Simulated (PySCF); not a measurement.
C3H7B.
InChI=1S/C3H7B/c4-3-1-2-3/h3H,1-2,4H2

The closed-shell ground state was solved at several levels (PySCF, density fitting, gas phase, non-relativistic). One conformer (not necessarily the lowest) at the PBE0-D3(BJ)/def2-SVP geometry, without solvent, vibrations or thermal averaging.

```
              level  basis functions  total energy (Eh)  HOMO (eV)  LUMO (eV)  gap (eV)  dipole (D)
CAM-B3LYP/def2-SVPD              136          -143.1379      -9.83      -0.06      9.77        1.21
   wB97X-D/pcSseg-2              242          -143.3359     -10.27       0.70     10.97        1.21
      PBE0/pcSseg-1              103          -143.1254      -8.41      -1.11      7.30        1.26
```

(1) Estimate the row for B3LYP/pcJ-1, a basis of 178 functions; the other rows only guide the guess.

(2) Over all these levels, which gives the widest orbital gap and which the narrowest?

(3) How far do the dipole and the HOMO energy spread over the levels?

## Answers

(1) Total energy -143.3481 Eh, HOMO -8.18 eV, LUMO -1.32 eV, gap 6.86 eV, dipole 1.29 D.

(2) wB97X-D/pcSseg-2 (range-separated hybrid) has the widest, 10.97 eV, and B3LYP/pcJ-1 (global hybrid, 20 % exact exchange) the narrowest, 6.86 eV. Functional and basis both differ between the two, so the spread mixes both effects.

(3) The dipole runs from 1.21 to 1.29 D (mean 1.24 D) and the HOMO from -10.27 to -8.18 eV.

Note: wB97X-D ran without an empirical dispersion term, which enters the total energy and its gradient alone.

Wall-clock times with 11 atoms in the input: PBE0/pcSseg-1 NMR shielding, 5.3 s; B3LYP/pcJ-1 indirect spin-spin coupling, 9.1 s; wB97X-D/pcSseg-2 NMR shielding, 20 s; TDDFT CAM-B3LYP/def2-SVPD, 59 s. They ran on one thread (processor not recorded). This isn't a like-for-like benchmark.
